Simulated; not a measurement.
Pu37+, 57 electrons, occupied as [Kr] 4d10 4f11.

All-electron calculation, Dirac Kohn-Sham, BLYP, spin-unpolarised, spherical densities, finite nucleus; open shells fill j = l - 1/2 first; Fermi nuclear charge, rms radius 5.8948 fm. Program: a radial shooting solver on a logarithmic mesh with Libxc functionals.

Energy parts (eV):
part                       energy
total                  -787760.91
kinetic                 978176.46
electron-nucleus      -1968101.70
Hartree                 214351.08
exchange-correlation    -12186.74

Orbitals (lengths in bohr, moments of r in powers of bohr; r(max) is where P^2 peaks):
| orbital | occ. | eigenvalue (eV) | <r> | r(max) | small-component weight |
|---|---|---|---|---|---|
| 1s1/2 | 2 | -123198.8 | 0.01323 | 0.007817 | 1.34e-01 |
| 2s1/2 | 2 | -24251.71 | 0.05468 | 0.04698 | 3.17e-02 |
| 2p1/2 | 2 | -23479.96 | 0.04411 | 0.03330 | 3.19e-02 |
| 2p3/2 | 4 | -19214.06 | 0.05460 | 0.04249 | 2.67e-02 |
| 3s1/2 | 2 | -7104.662 | 0.1422 | 0.1326 | 1.10e-02 |
| 3p1/2 | 2 | -6748.181 | 0.1333 | 0.1225 | 1.09e-02 |
| 3p3/2 | 4 | -5754.213 | 0.1519 | 0.1406 | 9.43e-03 |
| 3d3/2 | 4 | -5185.650 | 0.1308 | 0.1079 | 9.32e-03 |
| 3d5/2 | 6 | -4985.768 | 0.1363 | 0.1126 | 8.94e-03 |
| 4s1/2 | 2 | -2707.507 | 0.3030 | 0.2919 | 4.19e-03 |
| 4p1/2 | 2 | -2544.294 | 0.2999 | 0.2871 | 4.10e-03 |
| 4p3/2 | 4 | -2267.046 | 0.3333 | 0.3203 | 3.55e-03 |
| 4d3/2 | 4 | -2006.476 | 0.3255 | 0.3061 | 3.37e-03 |
| 4d5/2 | 6 | -1953.928 | 0.3349 | 0.3153 | 3.24e-03 |
| 4f5/2 | 6 | -1616.790 | 0.3130 | 0.2621 | 2.93e-03 |
| 4f7/2 | 5 | -1601.908 | 0.3172 | 0.2659 | 2.88e-03 |

The highest occupied level is 4f7/2 at -1601.9 eV. Summed over all electrons, <r^2> = 3.858 bohr^2, which gives a Langevin (diamagnetic) susceptibility term of -3.06 x 10^-6 cm^3/mol.

Timing: the run behind this took 0.12 s of wall time on one thread (processor not recorded).
